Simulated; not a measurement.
Reactions of `N=[C](N)[GaH2]`.

Calculated with an electronic-structure code (gas phase, PBE0-D4/def2-TZVP geometries, no zero-point term in ΔE). CCSD(T)/CBS adds triple-zeta CCSD(T) − MP2 to the extrapolated MP2 energy (def2 sets, frozen cores). This one scheme is used for every species, atoms too. Double bonds are as drawn, so ΔE can hold a change between cis and trans. DFT in def2-TZVPP. No spin–orbit coupling; open shells (•) take unrestricted orbitals. Spin–orbit coupling would lower the free atoms: a little for C; clearly for Ga. def2 core potentials past Kr. Bonds to Ga, Te are less sure, by a few kJ/mol each and by 10 to 20 or more in all where they break to atoms, as the def2 sets lack core-valence functions. Scalar relativity is left out up to krypton. Each species was taken in one conformer, which may not be the lowest.

```csv
reaction,CCSD(T)/CBS(def2) (kJ/mol)
`N=[C](N)[GaH2]` + H₂O → `N=[C](O)[GaH2]` + NH₃,?
`N=[C](N)[GaH2]` + `O/C(F)=N/[SiH3]` → `O/[C]([GaH2])=N/[SiH3]` + `N=C(N)F`,-26
`N=[C](N)[GaH2]` + H₂Te → `N=C(N)[TeH]` + `[GaH3]`,18
`N=[C](N)[GaH2]` + H₂S → `N=C(N)S` + `[GaH3]`,?
`N=[C](N)[GaH2]` → C• + Ga• + 5 H• + 2 N•,2953
`N=[C](N)[GaH2]` + propane → `[CH3][GaH2]` + `CCC(=N)N`,-23
`N=[C](N)[GaH2]` → `N=[CH][GaH][NH2]`,-57
```

(1) Fill in the missing values. (Estimate.)

Largest T1 diagnostic: 0.015, for `O/[C]([GaH2])=N/[SiH3]`.

Answers

(1) The calculation gave: `N=[C](N)[GaH2]` + H₂O → `N=[C](O)[GaH2]` + NH₃: +3.5 kJ/mol; `N=[C](N)[GaH2]` + H₂S → `N=C(N)S` + `[GaH3]`: +26.1 kJ/mol.

Wall-clock times of runs on species here (3 to 13 atoms): PBE0-D4/def2-TZVPP single point (16 runs), 0.2 to 3.9 s each on 2 to 4 threads; PBE0-D4/def2-TZVP vibrational analysis (14 runs), 0.8 s to 2.3 min each on 2 to 4 threads, plus one NVIDIA H100 GPU for one of the runs. They ran on various AMD EPYC, Arm Neoverse and Intel Xeon processors (where recorded). Some hosts and some GPUs were shared with other jobs. The program was a development build.
